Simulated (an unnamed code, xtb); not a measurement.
PBE against B3LYP (VWN5) for H6O2Si2 (SMILES O[SiH2][SiH2]O), multiplicity 1. Each level is taken at its own relaxed geometries (xtb for GFN2-xTB; the unnamed code for the rest; where no basis is named, def2-TZVP; correlated levels with the program's default frozen cores; DFT functionals carry a dispersion term only where D3 is named).

The structure compared is the lowest at B3LYP (VWN5) among those that both levels reach and that pass the checks made (modes over 15 cm⁻¹, clear bonding, no singlet with degenerate open orbitals and, where defined, T1 under 0.022 for singlets or 0.03 for open shells and <S²> within 0.1 of the pure value). Its geometry at B3LYP (VWN5):

```xyz
10

O      1.8490     0.4181     0.1055
Si     0.7738    -0.8554     0.0787
Si    -1.3001     0.1787    -0.3554
O     -1.4788     1.5243     0.5998
H     -0.7240     2.1161     0.6677
H      0.7916    -1.5780     1.3806
H      1.1418    -1.8519    -0.9656
H     -2.4345    -0.7150    -0.0257
H     -1.3884     0.5241    -1.8005
H      2.7698     0.2391     0.3148
```
Charge 0, spin multiplicity 1.

```tsv
quantity	GFN2-xTB	PBE	B3LYP (VWN5)	MP2
O[SiH2][SiH2]O (C1) above O[SiH2][SiH2]O (C1) [another conformation, O–Si–Si–O torsions 63° against 45°] (kcal/mol)	-	___	0.8	1.2
O[SiH2][SiH2]O (C1) above O[SiH2][SiH2]O (C1) [another conformation, O–Si–Si–O torsions 64° against 45°] (kcal/mol)	-	___	0.7	1.1
mean O–H bond (Å)	0.953	___	0.961	0.964
mean O–Si bond (Å)	1.634	___	1.663	1.666
mean Si–H bond (Å)	1.469	___	1.487	1.482
mean Si–Si bond (Å)	2.294	___	2.358	2.356
highest mode (cm⁻¹)	3674	___	3852	3865
harmonic zero-point energy (kcal/mol)	37.33	___	39.02	39.91
```

Q: Estimate the withheld PBE values from the levels shown.

A: 
- O[SiH2][SiH2]O (C1) above O[SiH2][SiH2]O (C1) [another conformation, O–Si–Si–O torsions 63° against 45°] (kcal/mol), PBE: 0.6
- O[SiH2][SiH2]O (C1) above O[SiH2][SiH2]O (C1) [another conformation, O–Si–Si–O torsions 64° against 45°] (kcal/mol), PBE: 0.8
- mean O–H bond (Å), PBE: 0.971
- mean O–Si bond (Å), PBE: 1.679
- mean Si–H bond (Å), PBE: 1.500
- mean Si–Si bond (Å), PBE: 2.364
- highest mode (cm⁻¹), PBE: 3753
- harmonic zero-point energy (kcal/mol), PBE: 37.93

PBE − B3LYP (VWN5): O[SiH2][SiH2]O (C1) above O[SiH2][SiH2]O (C1) [another conformation, O–Si–Si–O torsions 63° against 45°] (kcal/mol) -0.2; O[SiH2][SiH2]O (C1) above O[SiH2][SiH2]O (C1) [another conformation, O–Si–Si–O torsions 64° against 45°] (kcal/mol) 0.0; mean O–H bond (Å) +0.010; mean O–Si bond (Å) +0.015; mean Si–H bond (Å) +0.013; mean Si–Si bond (Å) +0.006; highest mode (cm⁻¹) -99; harmonic zero-point energy (kcal/mol) -1.09.

A dash: that level gave no like point that passes the checks.

The torsions quoted are those at B3LYP (VWN5); at PBE and MP2 the lowest conformation relaxes to a markedly smaller O–Si–Si–O torsion, and their values refer to that geometry. Energy differences are electronic, without zero-point terms. The ab initio and DFT runs are restricted. MP2 started from a stationary point reached with B3LYP (VWN5)/def2-TZVP. Only some starts were tried; other isomers or loose complexes may lie lower. Modes are matched by rank, not by symmetry. 

B3LYP (VWN5) is itself an approximate functional, so these are differences between two approximations. Differences are taken before rounding.
Bonds are judged by distance (1.2 times the sum of covalent radii, 1.32 for bridging hydrogen, 1.5 where pieces are held stiffly; atoms across a flat four-ring of two O, N, S or halogen bridges, and doubly bridged s-block atoms, are not joined).
